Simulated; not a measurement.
Program: an electronic-structure code. Geometries: PBE0-D4/def2-TZVP. ΔE: electronic, gas phase. CCSD(T)/CBS adds triple-zeta CCSD(T) − MP2 to the extrapolated MP2 energy (def2 sets, frozen cores). DFT in def2-TZVPP. B3LYP here is the variant with VWN-RPA as its local correlation; programs differ in this. For Br outer-core shells are correlated without core-valence functions, which leaves a few kJ/mol of doubt a bond. Scalar relativity is left out up to krypton. Each species was taken in one conformer, which may not be the lowest.

`CSC(O)[SiH3]` + `CCBr` → `[SiH3]CCBr` + `CSCO`  (formal exchange of groups at the Si–C bond)

**Question.** Is it downhill or uphill in electronic energy at CCSD(T)/CBS, and by how much? (An estimate is asked.)

**Answer.** The program gave: Downhill: ΔE = -0.20 eV.

**Question.** What do these levels give: r2SCAN-D4, B2PLYP, PBE, B3LYP, HF/def2-TZVPP, MP2/CBS(def2)? (An estimate is asked.)

**Answer.** The calculation gave: r2SCAN-D4 -0.21, B2PLYP -0.22, PBE -0.22, B3LYP -0.23, HF/def2-TZVPP -0.26, MP2/CBS(def2) -0.20 eV.

Largest T1 diagnostic among the species: 0.012.

In def2-TZVPP, CCSD(T) changes the Hartree–Fock value by +0.05 eV (the triples alone add +0.01 eV) and MP2 changes it by +0.05 eV.

Wall-clock times of runs on species here (8 to 13 atoms): PBE0-D4/def2-TZVPP single point (4 runs), 2.9 to 3.3 s each; PBE0-D4/def2-TZVP vibrational analysis (3 runs), 60 s to 2.2 min each. They ran on 2 to 4 threads of AMD EPYC 7B13 or Arm Neoverse V2 (where recorded). Some hosts were shared with other jobs. The program was a development build.
